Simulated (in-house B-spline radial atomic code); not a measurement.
Successive ionisation energies of nobelium; each step leads to the configuration of the next row (after the last: [Xe] 4f14 5d1). Dirac energy differences include first-order Breit, QED and recoil terms. NIST's values go from ground level to ground level; the uncertainty of those that are theory runs from under 0.1 % in few-electron ions to several per cent in heavy many-electron ones. Computed with a B-spline radial code for spherical atoms: Dirac-Hartree-Fock, average of the configuration, finite nuclei.

```csv
ion,configuration,ionisation energy (eV),tabulated value (eV),computed minus tabulated (eV),highest orbital,largest mean radius (bohr)
No20+,[Xe] 4f14 5d10 5f2 6s2,427.9,448,-20.1,5f7/2,0.99562
No21+,[Xe] 4f14 5d10 5f1 6s2,457.6,475,-17.4,5f7/2,0.98433
No22+,[Xe] 4f14 5d10 6s2,495.6,496,-0.4,6s1/2,0.97337
No23+,[Xe] 4f14 5d10 6s1,520.1,520,0.1,6s1/2,0.96518
No24+,[Xe] 4f14 5d10,709.2,701,8.2,5d5/2,0.66288
No25+,[Xe] 4f14 5d9,743.5,734,9.5,5d5/2,0.65717
No26+,[Xe] 4f14 5d8,778.1,768,10.1,5d5/2,0.65199
No27+,[Xe] 4f14 5d7,813.2,805,8.2,5d5/2,0.64693
No28+,[Xe] 4f14 5d6,848.6,840,8.6,5d5/2,0.64198
No29+,[Xe] 4f14 5d5,884.5,875,9.5,5d5/2,0.63714
No30+,[Xe] 4f14 5d4,920.7,934,-13.3,5d5/2,0.63239
No31+,[Xe] 4f14 5d3,957.3,969,-11.7,5d5/2,0.62775
No32+,[Xe] 4f14 5d2,994.3,1010,-15.7,5d5/2,0.6232
```

Where a p, d or f electron is removed, the computed value is a mean over both j, so it misses the tabulated one by a part of the spin-orbit splitting; averaging over terms and missing correlation add to the gap, relatively most at low charge.

Timing: 14 timed runs behind this took 0.93 to 1.8 s of wall time each (median 1.2 s), on one thread (processor not recorded).
